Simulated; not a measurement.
Values are calculated unless marked as measured or tabulated.
Task: Coulomb parameter of the 4f shell of the samarium ion Sm3+ in the model configuration [Xe] 4f4 5d1, as a second difference U = [E(n + 1) + E(n - 1) - 2 E(n)] / (1)^2 with all orbitals relaxed. "Bare": the charge of the atom changes with n. "Screened": the 5d shell takes up the change at fixed total charge, which measures U(4f,4f) + U(5d,5d) - 2 U(4f,5d). Level of theory: scalar-relativistic Kohn-Sham, r2SCAN, spin-unpolarised, spherical densities, finite nucleus; meta-GGA in the generalised Kohn-Sham scheme; Fermi nuclear charge, rms radius 5.0819 fm (a radial shooting solver on a logarithmic mesh with Libxc functionals). Estimate both.

Result: U(bare) = 19.217 eV, U(screened by 5d) = 5.347 eV, against the Slater integral F0(4f,4f) = 29.402 eV with frozen orbitals.

Run times: 5 timed runs behind this needed 0.08 to 0.09 s of wall time each (median 0.08 s), on one thread (processor not recorded).
